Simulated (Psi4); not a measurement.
C2H5, doublet, geometry from GFN2-xTB.

Psi4 was given this input:
```
memory 2 GB

molecule mol {
0 2
  C    -0.026147   -0.685649   -0.014718
  C     0.009148    0.784300    0.016539
  H     0.988175   -1.110004   -0.015687
  H    -0.530880   -1.086909    0.864356
  H    -0.521552   -1.050091   -0.914004
  H     0.109216    1.306098    0.947834
  H     0.057037    1.348999   -0.893424
}

set basis def2-svp
set reference uks

energy('pbe0')
print_variables()
```

### Question
What does this run give for the total energy, <S^2>?

### Answer

| Quantity | Value |
|---|---|
| total energy | -78.9953 Eh |
| <S^2> | 0.754 |

These values belong to the state on which the SCF converged, which isn't shown to be the lowest.
